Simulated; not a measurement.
```yaml
crystal:
  periodic: [false, false, false]
  atoms:
    - {symbol: C, position_ang: [0.334430, -0.351908, 1.342780]}
    - {symbol: C, position_ang: [-0.131166, -0.697663, 0.145466]}
    - {symbol: Ga, position_ang: [-0.246357, 0.601600, -1.263515]}
    - {symbol: F, position_ang: [-0.824440, 0.319393, -2.884278]}
    - {symbol: F, position_ang: [0.245131, 2.261308, -1.025558]}
    - {symbol: H, position_ang: [0.661464, 0.658602, 1.568443]}
    - {symbol: H, position_ang: [0.408770, -1.071288, 2.154626]}
    - {symbol: H, position_ang: [-0.447842, -1.720045, -0.037975]}
basis:
  gaussian: {orbitals: aug-cc-pVTZ}
hamiltonian: {xc: {name: HSE06}, dispersion: d3bjatm}
```

```sh
$ dft run in.yaml --threads 4 --pin off --events-out ev --progress --plain --max-ram 10444MiB
```

Output, abridged:

```
Functional definition: HSE06
1487 factors; their error is unknown
129 factors; integrals over basis functions are off by at most 2.0e-5 eV
mean field evaluation 1: about -59913.8816 eV, gradient 7.7e1 eV
mean field evaluation 2: about -59896.7676 eV, gradient 1.2e2 eV
mean field evaluation 4: about -59924.9632 eV, gradient 8.5e0 eV
mean field evaluation 8: about -59925.1202 eV, gradient 1.9e-1 eV
mean field evaluation 16: about -59925.3532 eV, gradient 2.8e-4 eV
mean field -59925.35323135 eV, -2202.2161123887 hartree, gradient 2.0e-5 eV, S^2 0.000000; 0 other end points of the search recorded, 0 dependent functions left out
reference -59925.35329084 eV, -2202.2161145751 hartree; 32, 32 occupied and 280, 280 virtual orbitals, 1487 factors
Total energy: -59925.44629355 eV, -2202.2195323618 hartree
```

Hardware: 4 threads of an Intel Xeon 6975P-C on a shared host. Wall time 3 s, peak host memory 0.84 GiB.
